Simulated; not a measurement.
Ga, 31 electrons, occupied as [Ar] 3d10 4s2 4p0.75 4d0.25 (fractional occupations, a model configuration). All-electron calculation, Dirac Kohn-Sham, PBE, spin-unpolarised, spherical densities, finite nucleus; open shells fill j = l - 1/2 first; Fermi nuclear charge, rms radius 3.9973 fm. Program: a radial shooting solver on a logarithmic mesh with Libxc functionals.

X-ray form factor f0, the Fourier transform of the density (f0(0) = 31):

| sin(theta)/lambda (1/angstrom) | f0 (electrons) |
|---|---|
| 0.05 | 30.142 |
| 0.1 | 28.642 |
| 0.15 | 26.797 |
| 0.2 | 24.920 |
| 0.25 | 23.113 |
| 0.3 | 21.391 |
| 0.4 | 18.195 |
| 0.5 | 15.372 |
| 0.6 | 12.999 |
| 0.8 | 9.639 |
| 1 | 7.730 |
| 1.25 | 6.444 |
| 1.5 | 5.625 |
| 2 | 4.257 |

Cost: the calculation behind this took 0.31 s of wall time on one thread of Arm Neoverse V2. The host was shared with other jobs, which can slow a run.
